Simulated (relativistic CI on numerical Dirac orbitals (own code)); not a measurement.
**Inner-shell lines of Hs92+**

These numbers are calculated, not measured: Dirac-Coulomb-Breit CI, separate exchange-only KLI orbitals for each configuration, model QED, unscaled Slater integrals (own radial code, finite nucleus).

Configuration list (outside the closed core 1s2 2s2): 2p6 3s2 3p4, 2p5 3s2 3p4 3d, 2p5 3s2 3p4 4s, 2p5 3s2 3p4 4d, 2p5 3s 3p5 3d, 2p5 3s 3p5 4d, 2p5 3s 3p5 4s. Levels of other configurations are missing.

The table holds the strongest lines. The upper levels have an inner-shell vacancy. Auger decay, open to those above the ionisation limit, is not computed, and radiative decays to configurations outside the model are missing too. Absolute energies can be off by a few tenths of a per cent, so close lines can change order. LS names give the leading component, which can be well under half, for lower levels too. Brackets number the levels in order of energy.

| λ (Å) | Upper | Lower | A (s⁻¹) | gA (s⁻¹) |
| --- | --- | --- | --- | --- |
| 0.608592 | 2p5 3s2 3p4 3d 3D°_3 [32] | 2p6 3s2 3p4 3P_2 [1] | 4.47e+15 | 3.13e+16 |
| 0.607654 | 2p5 3s2 3p4 3d 1F°_3 [112] | 2p6 3s2 3p4 1D_2 [4] | 6.51e+15 | 4.56e+16 |
| 0.607632 | 2p5 3s2 3p4 3d 3D°_3 [38] | 2p6 3s2 3p4 3P_2 [1] | 3.87e+15 | 2.71e+16 |
| 0.607551 | 2p5 3s2 3p4 3d 3P°_2 [110] | 2p6 3s2 3p4 3P_1 [3] | 8.01e+15 | 4.01e+16 |
| 0.607458 | 2p5 3s2 3p4 3d 1P°_1 [43] | 2p6 3s2 3p4 1S_0 [2] | 1.15e+16 | 3.44e+16 |
| 0.607199 | 2p5 3s2 3p4 3d 3P°_2 [40] | 2p6 3s2 3p4 3P_2 [1] | 1.07e+16 | 5.35e+16 |
| 0.60704 | 2p5 3s2 3p4 3d 3S°_1 [41] | 2p6 3s2 3p4 3P_2 [1] | 1.10e+16 | 3.29e+16 |
| 0.606917 | 2p5 3s2 3p4 3d 1D°_2 [115] | 2p6 3s2 3p4 1D_2 [4] | 8.10e+15 | 4.05e+16 |
| 0.606795 | 2p5 3s2 3p4 3d 3S°_1 [114] | 2p6 3s2 3p4 3P_1 [3] | 1.06e+16 | 3.18e+16 |
| 0.606475 | 2p5 3s2 3p4 3d 3P°_1 [118] | 2p6 3s2 3p4 1D_2 [4] | 7.55e+15 | 2.27e+16 |
| 0.606369 | 2p5 3s2 3p4 3d 1D°_2 [121] | 2p6 3s2 3p4 1D_2 [4] | 2.62e+15 | 1.31e+16 |
| 0.606314 | 2p5 3s2 3p4 3d 3D°_1 [185] | 2p6 3s2 3p4 3P_0 [5] | 1.26e+16 | 3.79e+16 |
| 0.606012 | 2p5 3s2 3p4 3d 3F°_3 [123] | 2p6 3s2 3p4 1D_2 [4] | 4.72e+15 | 3.30e+16 |
| 0.605991 | 2p5 3s2 3p4 3d 3D°_3 [44] | 2p6 3s2 3p4 3P_2 [1] | 2.89e+15 | 2.03e+16 |
| 0.605778 | 2p5 3s2 3p4 3d 3P°_2 [122] | 2p6 3s2 3p4 3P_1 [3] | 2.41e+15 | 1.21e+16 |
| 0.467943 | 2p5 3s2 3p4 4d 3D°_3 [231] | 2p6 3s2 3p4 3P_2 [1] | 2.34e+15 | 1.64e+16 |
| 0.467845 | 2p5 3s2 3p4 4d 3P°_2 [232] | 2p6 3s2 3p4 3P_2 [1] | 3.36e+15 | 1.68e+16 |
| 0.467794 | 2p5 3s2 3p4 4d 3P°_1 [233] | 2p6 3s2 3p4 3P_2 [1] | 3.98e+15 | 1.19e+16 |
| 0.467694 | 2p5 3s2 3p4 4d 1P°_1 [237] | 2p6 3s2 3p4 1S_0 [2] | 3.25e+15 | 9.76e+15 |
| 0.466492 | 2p5 3s2 3p4 4d 1F°_3 [330] | 2p6 3s2 3p4 1D_2 [4] | 2.19e+15 | 1.53e+16 |
| 0.466473 | 2p5 3s2 3p4 4d 1D°_2 [331] | 2p6 3s2 3p4 1D_2 [4] | 2.34e+15 | 1.17e+16 |
| 0.466412 | 2p5 3s2 3p4 4d 3D°_3 [240] | 2p6 3s2 3p4 3P_2 [1] | 1.56e+15 | 1.09e+16 |
| 0.466157 | 2p5 3s2 3p4 4d 3D°_1 [431] | 2p6 3s2 3p4 3P_0 [5] | 4.15e+15 | 1.25e+16 |
| 0.430732 | 2p5 3s2 3p4 3d 3D°_2 [416] | 2p6 3s2 3p4 1D_2 [4] | 2.04e+15 | 1.02e+16 |
| 0.430712 | 2p5 3s2 3p4 3d 3P°_1 [289] | 2p6 3s2 3p4 3P_2 [1] | 8.07e+15 | 2.42e+16 |
| 0.430705 | 2p5 3s2 3p4 3d 3P°_2 [290] | 2p6 3s2 3p4 3P_2 [1] | 7.43e+15 | 3.71e+16 |
| 0.430656 | 2p5 3s2 3p4 3d 3G°_3 [417] | 2p6 3s2 3p4 1D_2 [4] | 6.83e+15 | 4.78e+16 |
| 0.430639 | 2p5 3s2 3p4 3d 3D°_1 [415] | 2p6 3s2 3p4 3P_1 [3] | 5.35e+15 | 1.60e+16 |
| 0.430635 | 2p5 3s2 3p4 3d 3D°_3 [295] | 2p6 3s2 3p4 3P_2 [1] | 8.78e+15 | 6.15e+16 |
| 0.430618 | 2p5 3s2 3p4 3d 3D°_1 [301] | 2p6 3s2 3p4 1S_0 [2] | 8.31e+15 | 2.49e+16 |
| 0.430532 | 2p5 3s2 3p4 3d 3D°_2 [416] | 2p6 3s2 3p4 3P_1 [3] | 5.21e+15 | 2.60e+16 |
| 0.43016 | 2p5 3s2 3p4 3d 3P°_1 [422] | 2p6 3s2 3p4 1D_2 [4] | 6.41e+15 | 1.92e+16 |
| 0.430148 | 2p5 3s2 3p4 3d 3P°_2 [423] | 2p6 3s2 3p4 1D_2 [4] | 5.76e+15 | 2.88e+16 |
| 0.429948 | 2p5 3s2 3p4 3d 3P°_2 [423] | 2p6 3s2 3p4 3P_1 [3] | 2.96e+15 | 1.48e+16 |
| 0.429336 | 2p5 3s2 3p4 3d 3F°_3 [425] | 2p6 3s2 3p4 1D_2 [4] | 1.95e+15 | 1.37e+16 |

Cost: the run behind this took 1.3 s (wall time) on one thread (processor not recorded).
